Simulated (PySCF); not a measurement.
Computed with TPSSh-D3(BJ)/def2-TZVP // PBE-D3(BJ)/def2-SVP (PySCF 2.14.0). All species are isolated molecules in the gas phase. One relaxed conformer stands for a flexible species; it need not be the lowest. 

Reference species: [Hf(F)3(Cl)] (neutral, multiplicity 1).

- mean distance from the central atom to its bonded neighbours: 2.022 Å
- coordination number: 4
- charge on the central atom (Mulliken): 1.60 e

After one change: the mean distance from the central atom to its bonded neighbours decreases by 0.098 Å; the coordination number is nearly the same; the charge on the central atom (Mulliken) goes up by 0.06 e.

Question: What was changed between the two runs? The new species is one of these.
(A) [Hf(F)3(OCH3)]
(B) [Hf(F)3(NH2)]
(C) [Hf(F)3(CH3)]
(D) [Hf(F)3(N(CH3)2)]

Answer: A, [Hf(F)3(OCH3)]
